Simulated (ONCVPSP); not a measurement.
H: ONCV pseudisation with LDA (Perdew-Wang 92), scalar-relativistic reference atom.

ONCVPSP 4.0.1 input, shortened (lines: element, Z, core and valence counts, functional; n l f; lmax; l rc ep ncon nbas qcut; lloc lpopt rc5 dvloc0; l nproj debl; icmod fcfact rcfact), LDA (Perdew-Wang 92), scalar-relativistic:

```
  H 1.00    0    1  -001012      upf
    1    0    0.50
    1
    0    0.75    0.00    4    8    8.60
    1    0.65    0.30    4    8   14.10
    4    2    0.50    0.00
    0    3    2.90
    1    2    1.50
    0    0.00    0.00
```

All-electron outer shells of the reference configuration (LDA (PZ), scalar-relativistic, ld1.x):

```json
{"shell": "1s", "level (eV)": "-12.34", "outermost node (bohr)": "–", "outermost maximum (bohr)": "0.98"}
```

Results:

| Quantity | Value |
| --- | --- |
| Cutoffs needed | 25 Ha and 41 Ha (the cutoffs (Ha) at which the residual kinetic energy of the hardest occupied pseudo-wave falls to 1 and 0.1 mHa per electron) |
| Ghost test | no bound ghost flagged; GHOST(+) flagged for s at 86.3 eV |

Generation and tests took about 2.7 s on one core of a shared server CPU.
